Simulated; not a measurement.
## Cost against result

Saddle point of CH8FNSi, singlet (CH₅FSi ([CH3][SiH2][F]) + NH₃ → CH₇NSi ([CH3][SiH2][NH2]) + HF; bonds formed: Si1–N7, F2–H6; bonds broken: Si1–F2, H6–N7), PBE0-D4/def2-TZVP structure:

Si1  (-0.529, -0.401, 0.164)
F2  (0.148, -2.419, 0.382)
H3  (-1.320, -1.017, -0.922)
H4  (-0.865, -0.592, 1.590)
C5  (-0.788, 1.453, -0.104)
H6  (1.137, -1.656, 0.073)
N7  (1.307, -0.539, -0.144)
H8  (-1.845, 1.697, 0.047)
H9  (-0.214, 2.064, 0.600)
H10  (-0.528, 1.771, -1.119)
H11  (1.605, -0.313, -1.085)
H12  (1.893, -0.048, 0.520)
(Å)

Barriers are electronic and count from the start structure reached by relaxing down the imaginary mode.

Basis: as named in each row; cores frozen in the correlated methods. B3LYP uses VWN-RPA correlation. Extrapolation: Hartree–Fock as exp(−7.88 √X), correlation as X^−2.97.

Times are rough, for one single point on 4 threads of a shared host (AMD EPYC).

The estimate by CCSD(T) at an estimated basis limit (MP2 extrapolated from triple and quadruple zeta, plus CCSD(T) − MP2 in triple zeta) is 143.8 kJ/mol.

| method | basis | time (s) | barrier (kJ/mol) | method less estimate |
| --- | --- | --- | --- | --- |
| HF | STO-3G | under 1 | 234.8 | 91.0 |
| PBE-D4 | STO-3G | under 1 | 49.9 | -93.9 |
| SPW92 | def2-SVP | 1 | 73.8 | -70.0 |
| B3LYP-D4 | 6-31G | 2 | 79.6 | -64.1 |
| PBE-D4 | def2-SVP | 2 | 107.3 | -36.5 |
| PBE0-D4 | def2-SVP | 2 | 118.5 | -25.3 |
| SPW92 | def2-TZVPP | 3 | 81.4 | -62.4 |
| PBE-D4 | def2-TZVPP | 4 | 114.6 | -29.2 |
| BLYP-D4 | def2-TZVPP | 5 | 132.6 | -11.2 |
| B3LYP-D4 | def2-TZVPP | 6 | 141.3 | -2.5 |
| wB97M-V | def2-SVP | 6 | 128.0 | -15.8 |
| BHLYP-D4 | def2-TZVPP | 6 | 156.6 | 12.9 |
| PBE0-D4 | def2-TZVPP | 6 | 127.7 | -16.0 |
| CAM-B3LYP-D4 | def2-TZVPP | 6 | 140.0 | -3.7 |
| r2SCAN-D4 | def2-TZVPP | 8 | 129.8 | -14.0 |
| CCSD(T) | def2-SVP | 8 | 147.7 | 3.9 |
| r2SCAN0-D4 | def2-TZVPP | 9 | 137.5 | -6.2 |
| B2PLYP | def2-TZVPP | 11 | 145.0 | 1.2 |
| RPA on PBE | def2-TZVPP | 11 | 146.4 | 2.6 |
| PBE-QIDH | def2-TZVPP | 12 | 136.8 | -7.0 |
| wB97X-V | def2-TZVPP | 13 | 139.2 | -4.6 |
| B97M-V | def2-TZVPP | 15 | 152.3 | 8.5 |
| wB97M-V | def2-TZVPP | 16 | 137.5 | -6.2 |
| MP2 | def2-QZVPP | 45 | 139.6 | -4.2 |
| CCSD(T) | def2-TZVPP | 220 | 145.7 | 2.0 |

All methods are single points on the PBE0-D4 structures.

The T1 diagnostic stays at or below 0.012.

The step is the kind of exchange with an N–H group that builds nitride films in atomic layer and chemical vapour deposition.

Labels in which every atom is bracketed show which atoms are joined, not bond orders.
